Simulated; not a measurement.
Reactions of C5H12S, SMILES `CC(C)CCS`.

Calculated with an electronic-structure code (gas phase, PBE0-D4/def2-TZVP geometries, no zero-point term in ΔE). CCSD(T)/CBS adds triple-zeta CCSD(T) − MP2 to the extrapolated MP2 energy (def2 sets, frozen cores). This one scheme is used for every species. Functionals use def2-TZVPP. For Sc, Ti outer-core shells are correlated without core-valence functions, which leaves a few kJ/mol of doubt a bond. Scalar relativity is left out up to krypton. Each species was taken in one conformer, which may not be the lowest.

| reaction | PBE-D4 (kJ/mol) | PBE0-D4 (kJ/mol) | HF/CBS(def2) (kJ/mol) | CCSD(T)/CBS(def2) (kJ/mol) |
| --- | --- | --- | --- | --- |
| `CC(C)CCS` + `BC(C)C` → `CBC(C)C` + `CCCCS` | -51 | -50 | -53 | -46 |
| `CC(C)CCS` + `BO` → `BOCCS` + `CCC` | 39 | 41 | 20 | 45 |
| `CC(C)CCS` + `C=C=N` → `C=C=NCS` + `CC(C)C` | 19 | 22 | 11 | 24 |
| `CC(C)CCS` + `[NH2][Sc]([OH])[OH]` → `C[O][Sc]([NH2])[OH]` + `CCCCS` | 49 | 52 | 32 | 57 |
| `CC(C)CCS` + `CC(C)(C)O` → `CC(C)COC(C)(C)C` + CH₃SH | 38 | 39 | 31 | 41 |
| `CC(C)CCS` + `CC(=O)O` → `CC(=O)OC(C)C` + `CCS` | 21 | 23 | 6 | 23 |
| `CC(C)CCS` + `C#CO` → `C#COCCS` + `CCC` | 30 | 33 | 12 | 36 |
| `CC(C)CCS` + `[SH][Ti]([Cl])([Cl])[Cl]` → `C[S][Ti]([Cl])([Cl])[Cl]` + `CCCCS` | 4 | 7 | 5 | 7 |
| `CC(C)CCS` + HCl → `CC(C)Cl` + `CCS` | 5 | 8 | -7 | 11 |
| `CC(C)CCS` + CH₃OH → `CC(C)CCO` + CH₃SH | -7 | -7 | -13 | -6 |

Largest T1 diagnostic: 0.026, for `[SH][Ti]([Cl])([Cl])[Cl]`, so its coupled-cluster energy is less sure.

Wall times of runs on species here (2 to 27 atoms): PBE-D4/def2-TZVPP single point (26 runs), 0.25 to 9 s each on 2 to 8 threads, plus one NVIDIA H100 GPU for 5 of the runs; PBE0-D4/def2-TZVP vibrational analysis (19 runs), 1.5 s to 5.3 min each on 2 to 8 threads, plus one NVIDIA H100 GPU for 2 of the runs. They ran on various AMD EPYC, Arm Neoverse and Intel Xeon processors (where recorded). Some hosts and some GPUs were shared, and the program was a development build.
